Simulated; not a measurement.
Two members of one family (Series Mo(CH)X3), computed with an electronic-structure code in the gas phase; def2 core potentials for Mo, no spin–orbit coupling. The two geometries come from different levels. Binding counts from free atoms in the multiplicity of their measured ground term, without zero-point energy. Names give formal oxidation states. A dash marks a value that wasn't run or was left out as unsound. The structures are stationary points that may keep the symmetry of their start. Remarks come from the PBE and PBE0 runs and from stability tests at other levels; not every state was tested. HOMO above LUMO (over both spins in singlets and doublets, within one spin in higher multiplets; at PBE or PBE0), or a gap under 0.15 eV within one spin, warns that the state may not be the lowest or that an electron is smeared out.

First: Mo(CH)(OH)3 (singlet, charge 0, r2SCAN-D4/def2-SVP geometry).

| atom | x (Å) | y (Å) | z (Å) |
| --- | --- | --- | --- |
| Mo1 | -0.2362 | 0.1119 | -0.2605 |
| C2 | 0.8691 | -0.4112 | 0.9578 |
| H3 | 1.5707 | -0.7420 | 1.7324 |
| O4 | -0.9441 | -1.4567 | -1.0290 |
| H5 | -0.6898 | -2.3446 | -0.7445 |
| O6 | 0.7780 | 1.1261 | -1.4835 |
| H7 | 1.7261 | 1.2799 | -1.3812 |
| O8 | -1.5431 | 1.1383 | 0.6279 |
| H9 | -1.5306 | 1.2982 | 1.5805 |

| level | HOMO (eV) | LUMO (eV) | gap (eV) | vertical IE (eV) | vertical triplet (eV) | binding per atom (eV) |
| --- | --- | --- | --- | --- | --- | --- |
| PBE-D4/def2-TZVP | -6.10 | -1.89 | 4.21 | 9.34 | 3.71 | 4.27 |
| BLYP-D4/def2-TZVP | -5.95 | -1.80 | 4.14 | – | – | 4.24 |
| r2SCAN-D4/def2-TZVP | -6.34 | -1.80 | 4.54 | 9.34 | 3.52 | 4.08 |
| PBE0-D4/def2-SVP | -7.35 | -0.90 | 6.45 | – | – | 4.02 |
| PBE0-D4/def2-TZVP | -7.40 | -1.08 | 6.32 | 9.52 | 3.41 | 3.99 |

Metal–donor distances: 1 × C 1.73 Å, 3 × O 1.88 Å. Remarks: restricted SCF unstable in HF.

Second: Mo(CH)(OtBu)3 (singlet, charge 0, PBE-D4/def2-SVP geometry).

Cartesian coordinates in Å:
```
Mo 0.076 0.261 -0.111
C -0.274 -1.323 0.534
H -0.494 -2.325 0.941
O 1.575 0.074 -1.235
C 2.470 -0.971 -1.673
C 1.655 -2.048 -2.397
C 3.463 -0.291 -2.626
C 3.187 -1.550 -0.446
H 2.311 -2.859 -2.772
H 0.909 -2.488 -1.704
H 1.114 -1.609 -3.259
H 2.924 0.160 -3.483
H 4.198 -1.022 -3.017
H 4.012 0.514 -2.100
H 2.447 -1.985 0.254
H 3.745 -0.752 0.085
H 3.905 -2.342 -0.742
O 0.431 1.380 1.361
C 0.438 1.299 2.803
C 1.425 0.210 3.237
C 0.887 2.682 3.292
C -0.985 0.979 3.278
H 1.467 0.132 4.343
H 1.116 -0.771 2.824
H 2.443 0.441 2.863
H 1.898 2.917 2.905
H 0.917 2.719 4.400
H 0.189 3.464 2.933
H -1.307 -0.004 2.875
H -1.694 1.752 2.920
H -1.038 0.941 4.385
O -1.455 0.810 -1.059
C -2.763 0.290 -1.384
C -2.592 -0.996 -2.199
C -3.526 0.023 -0.081
C -3.446 1.386 -2.213
H -3.576 -1.415 -2.493
H -2.008 -0.795 -3.120
H -2.049 -1.755 -1.600
H -2.988 -0.732 0.525
H -4.549 -0.352 -0.289
H -3.609 0.954 0.515
H -2.860 1.599 -3.128
H -3.522 2.322 -1.625
H -4.468 1.075 -2.513
```

**Question.** What does the change do? Estimate second minus first.

**Answer.** 
| level | Δ HOMO (eV) | Δ LUMO (eV) | Δ gap (eV) | Δ vertical IE (eV) | Δ vertical triplet (eV) | Δ binding per atom (eV) |
| --- | --- | --- | --- | --- | --- | --- |
| PBE-D4/def2-TZVP | 0.55 | 0.35 | -0.20 | -1.35 | -0.07 | 0.05 |
| BLYP-D4/def2-TZVP | 0.57 | 0.39 | -0.18 | – | – | 0.00 |
| r2SCAN-D4/def2-TZVP | 0.58 | 0.36 | -0.22 | – | -0.06 | 0.15 |
| PBE0-D4/def2-SVP | 0.59 | 0.23 | -0.36 | – | – | 0.27 |
| PBE0-D4/def2-TZVP | 0.61 | 0.36 | -0.26 | -1.23 | -0.06 | 0.24 |

Metal–donor distances: 1 × C 1.75 Å, 3 × O 1.88 Å. Remarks: restricted SCF unstable in HF, gap within one spin near zero at PBE or PBE0 (+1 doublet).

Wall time of the runs: PBE0-D4/def2-SVP single point (2 runs, 9 to 45 atoms), 1.1 to 10 s each on 2 to 4 threads, plus one NVIDIA H100 GPU for one of the runs; BLYP-D4/def2-TZVP single point (3 runs, 9 to 45 atoms), 1.8 to 15 s each on 2 to 4 threads, plus one NVIDIA H100 GPU for 2 of the runs; PBE-D4/def2-TZVP single point (6 runs, 9 to 45 atoms), 1.9 to 22 s each on 2 to 4 threads, plus one NVIDIA H100 GPU for 3 of the runs; r2SCAN-D4/def2-SVP relaxation (9 atoms), 15 s on 4 threads; PBE0-D4/def2-TZVP single point (6 runs, 9 to 45 atoms), 2.2 to 49 s each on 2 to 4 threads, plus one NVIDIA H100 GPU for 3 of the runs; r2SCAN-D4/def2-TZVP single point (5 runs, 9 to 45 atoms), 3.2 to 42 s each on 2 to 4 threads, plus one NVIDIA H100 GPU for 2 of the runs; PBE-D4/def2-SVP relaxation (45 atoms), 40 s on one NVIDIA H100 GPU, with 2 threads. They ran on 2 to 4 threads of AMD EPYC 7R13 or Arm Neoverse V2, plus one NVIDIA H100 GPU for 12 of the runs. Each time covers all that its run computed. The hosts and some GPUs were shared, and the program was a development build.
